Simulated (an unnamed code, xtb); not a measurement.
One start relaxed at several levels (xtb for GFN2-xTB, else the unnamed code in def2-TZVP; the unnamed code runs restricted): C2H6Cl2Si2, drawn as Cl[SiH2][C@@H]1[SiH2][C@@H]1Cl.

```xyz
12

Cl    -1.1436    -2.0516     0.5498
C      0.2249     0.4240     0.5419
C      0.2368    -1.0015     0.9856
Si    -1.2155     1.0837    -0.4730
Si     1.3744    -0.6677    -0.4893
Cl    -0.6225     2.8379    -1.4489
H      0.7639     1.1244     1.2134
H      0.7730    -1.1982     1.9374
H     -1.6407     0.0976    -1.4784
H     -2.3413     1.3820     0.4239
H      2.7761    -0.7571    -0.0551
H      0.8142    -1.2735    -1.7070
```
Charge 0, spin multiplicity 1.

Bonds are judged by distance (1.2 times the sum of covalent radii, 1.32 for bridging hydrogen, 1.5 where pieces are held stiffly; atoms across a flat four-ring of two O, N, S or halogen bridges, and doubly bridged s-block atoms, are not joined).

```tsv
level	first stationary point	lowering from it (kcal/mol)	final structure	point group	Cl–Si bonds (Å)	C–C bonds (Å)	C–Cl bonds (Å)	lowest mode (cm⁻¹)	rough cost (core-s, shared machine)
GFN2-xTB	minimum	0.0	same bonds	C1	2.025	1.530	1.768	50	-
PBE	minimum	0.0	same bonds	C1	2.079	1.541	1.788	49	500
PBE0	minimum	0.0	same bonds	C1	…	…	…	52	1000
```

Problem. Estimate the withheld PBE0 entries.

Solution. 
- PBE0, Cl–Si bonds (Å): 2.064
- PBE0, C–C bonds (Å): 1.536
- PBE0, C–Cl bonds (Å): 1.769

GFN2-xTB: Another start of this set ends 14.1 kcal/mol lower at this level (C=[SiH]C[SiH](Cl)Cl; C1).
PBE: Another start of this set ends 37.4 kcal/mol lower at this level (C=[SiH]C[SiH](Cl)Cl; C1).
PBE0: Another start of this set ends 36.7 kcal/mol lower at this level (C=[SiH]C[SiH](Cl)Cl; C1).
